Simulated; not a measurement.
The numbers below are computed, except where a source is named.
Valence configurations of No2+ (all share [Rn]). Code: a radial shooting solver on a logarithmic mesh with Libxc functionals. Model: Dirac Kohn-Sham, PBEsol, spin-unpolarised, spherical densities, point nucleus; open shells fill j = l - 1/2 first. Energies are relative to 5f14; eigenvalues in eV.

valence       E (eV)  e(5f5/2)  e(5f7/2)  e(6d3/2)  e(7p1/2)  e(7s1/2)
5f14           0.000   -22.022   -19.679         -         -         -
5f13 7s1       5.798   -28.509   -26.054         -         -   -18.012
5f13 6d1       7.748   -26.679   -24.231   -14.982         -         -
5f13.5 7s0.5   2.349   -25.199   -22.801         -         -   -17.025
5f13.5 7p0.5   4.719   -25.771   -23.372         -   -12.628         -
5f12 7p2      27.175   -37.561   -34.988         -   -15.553         -
5f13 7p1      10.767   -29.627   -27.169         -   -13.692         -
5f11 6d3      32.659   -36.329   -33.668   -17.888         -         -
5f13.5 6d0.5   3.503   -24.334   -21.938   -14.202         -         -
5f12 6d2      18.569   -31.456   -28.901   -16.475         -         -

NIST lists [Rn] 5f14 as the ground configuration; this level of theory agrees among the configurations tried. The energies are those of spherical spin-averaged densities, not of single terms.

Time and hardware: 10 timed runs behind this needed 0.21 to 0.23 s of wall time each (median 0.22 s), on one thread of Arm Neoverse V2. The hosts were shared, so the times are rough.
